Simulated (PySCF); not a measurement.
17O chemical shifts

- coordinates at the GFN2-xTB level
- shielding tensors at PBE0/pcSseg-1 (GIAO)
- run in PySCF 2.14
- non-relativistic, single conformer, isolated molecule, one averaged value for each set of equivalent atoms

Shieldings were converted by a linear fit to measured shifts: 17O (scatter 10.7 ppm rms, 12.2 ppm with the 3 outliers that the fit left out vs liquid water, solution or neat liquid). Occasional misses reach two or three times the rms, and more in compound classes unlike the fitted ones.

Problem. Give the 17O shifts of `O[SiH2]/C=C\CF`, `c1csc([Si@H]2CC[SiH2]O2)c1`.

Solution. 
| compound | environment | δ (ppm) |
| --- | --- | --- |
| O[SiH2]/C=C\CF | oxygen bonded to Si, H | -16.8 |
| c1csc([Si@H]2CC[SiH2]O2)c1 | oxygen bonded to 2 Si, in a 5-membered ring | -1.7 |

Problem. Match the shifts 765.7, 141.8, -31.0 ppm to `O[SiH2]/C=C/CF`, `O=C([SiH3])CCF`, `CS(=O)(=O)c1ccccc1`.

Solution. 765.7: O=C([SiH3])CCF (carbonyl oxygen); 141.8: CS(=O)(=O)c1ccccc1 (S=O oxygen); -31.0: O[SiH2]/C=C/CF (oxygen bonded to Si, H).

Run times: 5 timed runs behind this (PBE0/pcSseg-1 NMR shielding; inputs of 13 to 20 atoms) took 36 to 59 s of wall time each (median 42 s), on one thread of Arm Neoverse V2 or Intel Xeon at 2.5 GHz (where recorded). Some hosts were shared with other jobs.
